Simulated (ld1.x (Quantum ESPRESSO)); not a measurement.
# Scattering properties, ultrasoft potential for fermium

Fm, ultrasoft, made with ld1.x (Quantum ESPRESSO) 7.5 (LDA (PZ), scalar-relativistic). Core [Rn], reference 5f12 6d0 7s0 7p0 (charge +2). Waves: 7s (bound, empty): rcut 2.75, rcutus 3.50 bohr; 7s channel at 0.6 Ry: rcut 2.75, rcutus 3.50 bohr; 7p (bound, empty): rcut 3.05, rcutus 3.65 bohr; 7p channel at -0.3 Ry: rcut 3.05, rcutus 3.65 bohr; 6d (bound, empty): rcut 3.10, rcutus 3.25 bohr; 6d channel at 0.8 Ry: rcut 3.10, rcutus 3.25 bohr; 5f (bound): rcut 1.40, rcutus 1.50 bohr; 5f channel at -1 Ry: rcut 1.40, rcutus 1.50 bohr. Local part: all-electron potential smoothed inside 1.15 bohr (lloc = -1). Core correction: Bessel-smoothed model core inside 1.10 bohr. Augmentation charge: PSQ, radius 1.35 bohr.

The phase is arctan(r·u′/u) with u = r·R(r), unwrapped; energies in Ry, scanned from -3 to 5 Ry. A pole is an energy at which the radial function vanishes at the test radius. The pseudo phase is shifted by a multiple of π to meet the all-electron one at the reference energy, and phase errors are pseudo minus all-electron; the curves can meet again beyond the range given. Levels narrower than the energy grid can be missing from the lists of poles. Where the grid stepped over a known ghost or core level, its pole and its step of π were put in at the level’s energy. n/a: not evaluated, since a narrow level or a reset projector energy made the automatic matching unsafe.

Question: For each channel, where are the poles, and over which energies does the pseudopotential scatter like the atom?

Answer:

```
channel  radius (bohr)  reference energy (Ry)  poles, all-electron      poles, pseudo  unbroken range about the reference energy with phases within 0.05 rad  phase error 1 Ry above the reference energy (rad)
      s           3.96                  -1.17          -0.67, 3.15        -0.67, 2.45                                                              below 0.8                                             +0.002
      p           3.96                  -0.73    -2.92, 0.38, 4.64  -1.58, 0.38, 3.71                                                            -1.6 to 1.6                                             -0.000
      d           3.96                  -0.97          -0.77, 2.07        -0.76, 3.97                                                             below -0.3                                             +0.130
      f           3.96                  -1.47           1.09, 4.56         1.09, 4.55                                                                    n/a                                                n/a
```

Note: ghost states, extra bound levels that the all-electron valence spectrum of the same l lacks: p at -485.4 eV, p at -21.5 eV (s, d not tested). A true bound ghost makes a file unfit for plane-wave use. Its overlap operator is not positive definite in a basis up to 400 Ry (lowest eigenvalue s -0.86, d -1.07), so the file is unfit for use: the generalised eigenproblem breaks down once the basis is large enough, and its test numbers describe a broken file.

Phases in the d channel:

```
E (Ry)  all-electron  pseudo
 -3.00         1.398   1.399
 -2.52         1.373   1.376
 -2.04         1.331   1.336
 -1.56         1.232   1.242
 -1.08        -0.139  -0.112
 -0.60        -1.682  -1.662
 -0.12        -1.904  -1.823
  0.36        -2.646  -2.149
  0.84        -4.290  -4.282
  1.32        -4.575  -4.349
  1.80        -4.675  -4.489
  2.28        -4.737  -4.580
  2.76        -4.794  -4.635
  3.24        -4.872  -4.672
  3.72        -5.056  -4.700
  4.20        -6.362  -4.723
  4.68        -7.546  -4.744
```

Time and hardware: the calculation behind this took 1.4 s of wall time on one thread (processor not recorded).
